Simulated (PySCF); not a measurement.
Ranking problems on computed properties.

Species are written as SMILES; each is one conformer at its optimised geometry, gas phase, non-relativistic unless stated; the electronic structure was computed with PySCF and density fitting.

Dipoles, sizes and rotational constants follow the conformer. The torsions of the flexible species, by atom-mapped SMILES:
- `[CH2:1]=[CH:2][SiH2:3][CH2:4][CH2:5][SiH3:6]`: C1–C2–Si3–C4 -114°, C2–Si3–C4–C5 180°, Si3–C4–C5–Si6 -179°
- `[NH2:1][c:2]1[cH:3][c:4]2[s:5][cH:6][cH:7][c:8]2[s:9]1`: H–N1–C2–C3 24°, H–N1–C2–C3 161°
- `[CH3:1][C:2](=[O:3])[CH:4]=[C:5]=[CH:6][SiH:7]([Cl:8])[Cl:9]`: C1–C2–C4–C5 6°, C5–C6–Si7–Cl8 11°
- `[O:1]=[CH:2][C:3]([SiH3:4])([SiH3:5])[SiH3:6]`: O1–C2–C3–Si4 -120°
- `[CH3:1][C:2](=[O:3])[NH:4]/[CH:5]=[CH:6]\[CH2:7][Cl:8]`: C1–C2–N4–C5 -176°, C2–N4–C5–C6 -179°, C5–C6–C7–Cl8 -59°

Problem. Rank by HOMO–LUMO gap, highest first (B3LYP/def2-SVPD at GFN2-xTB geometries).
A. `Nc1cc2sccc2s1`
B. `CC(=O)C=C=C[SiH](Cl)Cl`
C. `CC(=O)N/C=C\CCl`
D. `C=C[SiH2]CC[SiH3]`
E. `O=CC([SiH3])([SiH3])[SiH3]`

Solution. D (6.80 eV), E (6.00 eV), C (5.50 eV), B (5.28 eV), A (4.67 eV).

Problem. Give the two extremes of that set in kcal/mol.

Solution. `Nc1cc2sccc2s1`: 108 kcal/mol; `C=C[SiH2]CC[SiH3]`: 157 kcal/mol.

Problem. Rank by static isotropic polarisability, highest first (B3LYP/def2-SVPD at GFN2-xTB geometries).
A. `C=C[SiH2]CC[SiH3]`
B. `c12cc(N)sc2ccs1`
C. `CC(=O)N/C=C\CCl`
D. `CC(=O)C=C=C[SiH](Cl)Cl`

Solution. D (119.8 au), B (116.9 au), A (106.8 au), C (91.7 au).

Problem. Give the two extremes of that set as polarisability volumes in Å³.

Solution. `CC(=O)N/C=C\CCl`: 13.58 Å³; `CC(=O)C=C=C[SiH](Cl)Cl`: 17.76 Å³.

Problem. Rank by lowest triplet excitation (Tamm–Dancoff), highest first (TDA B3LYP/def2-SVPD at GFN2-xTB geometries).
A. `O=CC([SiH3])([SiH3])[SiH3]`
B. `CC(=O)C=C=C[SiH](Cl)Cl`
C. `Nc1cc2sccc2s1`
D. `CC(=O)N/C=C\CCl`
E. `C=C[SiH2]CC[SiH3]`

Solution. E (4.40 eV), A (3.77 eV), D (3.61 eV), B (3.34 eV), C (3.00 eV).

Problem. Give the two extremes of that set in kJ/mol.

Solution. `Nc1cc2sccc2s1`: 289 kJ/mol; `C=C[SiH2]CC[SiH3]`: 424 kJ/mol.

Problem. Rank by HOMO energy, lowest first (B3LYP/def2-SVPD at GFN2-xTB geometries).
A. `O=CC([SiH3])([SiH3])[SiH3]`
B. `c1csc2cc(sc21)N`
C. `CC(=O)N/C=C\CCl`
D. `CC(=O)C=C=C[SiH](Cl)Cl`

Solution. A (-7.58 eV), D (-7.25 eV), C (-6.69 eV), B (-5.29 eV).

Problem. Give the two extremes of that set in hartree.

Solution. `O=CC([SiH3])([SiH3])[SiH3]`: -0.279 Eh; `Nc1cc2sccc2s1`: -0.194 Eh.

Problem. Rank by electronic spatial extent ⟨r²⟩ about the centre of nuclear charge, lowest first (B3LYP/def2-SVPD at GFN2-xTB geometries).
A. `Nc1cc2sccc2s1`
B. `O=CC([SiH3])([SiH3])[SiH3]`
C. `CC(=O)C=C=C[SiH](Cl)Cl`
D. `C=C[SiH2]CC[SiH3]`
E. `CC(=O)N/C=C\CCl`

Solution. B (1154 bohr²), E (1505 bohr²), A (1530 bohr²), D (1713 bohr²), C (2579 bohr²).

Problem. Rank by lowest singlet excitation, lowest first (TDDFT B3LYP/def2-SVPD at GFN2-xTB geometries).
A. `[SiH3]CC[SiH2]C=C`
B. `CC(=O)C=C=C[SiH](Cl)Cl`
C. `O=CC([SiH3])([SiH3])[SiH3]`
D. `NC1=CC2=C(C=CS2)S1`

Solution. B (3.80 eV), D (4.05 eV), C (4.30 eV), A (6.16 eV).

Time and hardware: 5 timed runs behind this (TDDFT B3LYP/def2-SVPD; inputs of 14 to 18 atoms) took 34 to 83 s of wall time each (median 75 s), on one thread of various Arm Neoverse processors (where recorded). Some hosts were shared, so the times are rough.
